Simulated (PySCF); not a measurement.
C2H3O3, charge -1, multiplicity 1. Atoms are numbered in the order given.

```xyz
8

C     -0.0339    -1.7584     0.0000
O     -0.7432    -0.5474     0.0000
C      0.0618     0.6591     0.0000
O     -0.6267     1.6862     0.0000
O      1.2928     0.4719     0.0000
H      0.6152    -1.8599    -0.8878
H      0.6152    -1.8599     0.8878
H     -0.7808    -2.5698     0.0000
```
Charge -1, spin multiplicity 1.

The structure is a stationary point at B3LYP-D3(BJ)/def2-SVPD. The multiplicity is an assumed one; other spin states were not compared. The isomer is the one that the SMILES or the coordinates give; other isomers of the formula were not compared.

Level of theory: PySCF with r2SCAN/def2-SVPD.

Mulliken values depend strongly on the basis, most of all with diffuse functions as here. ESP charges are fitted to the potential on shells at 1.4 to 2.0 van der Waals radii. Atomic charges (e):

```json
[
 {"atom": "C1", "Mulliken": "0.65", "IAO": "-0.18", "ESP fit": "-0.07", "meta-Löwdin": "-0.09"},
 {"atom": "O2", "Mulliken": "-0.80", "IAO": "-0.45", "ESP fit": "-0.47", "meta-Löwdin": "-0.44"},
 {"atom": "C3", "Mulliken": "0.99", "IAO": "0.63", "ESP fit": "1.05", "meta-Löwdin": "0.60"},
 {"atom": "O4", "Mulliken": "-0.78", "IAO": "-0.65", "ESP fit": "-0.84", "meta-Löwdin": "-0.64"},
 {"atom": "O5", "Mulliken": "-0.80", "IAO": "-0.67", "ESP fit": "-0.80", "meta-Löwdin": "-0.66"},
 {"atom": "H6", "Mulliken": "0.00", "IAO": "0.11", "ESP fit": "0.05", "meta-Löwdin": "0.07"},
 {"atom": "H7", "Mulliken": "0.00", "IAO": "0.11", "ESP fit": "0.05", "meta-Löwdin": "0.07"},
 {"atom": "H8", "Mulliken": "-0.26", "IAO": "0.11", "ESP fit": "0.03", "meta-Löwdin": "0.07"}
]
```
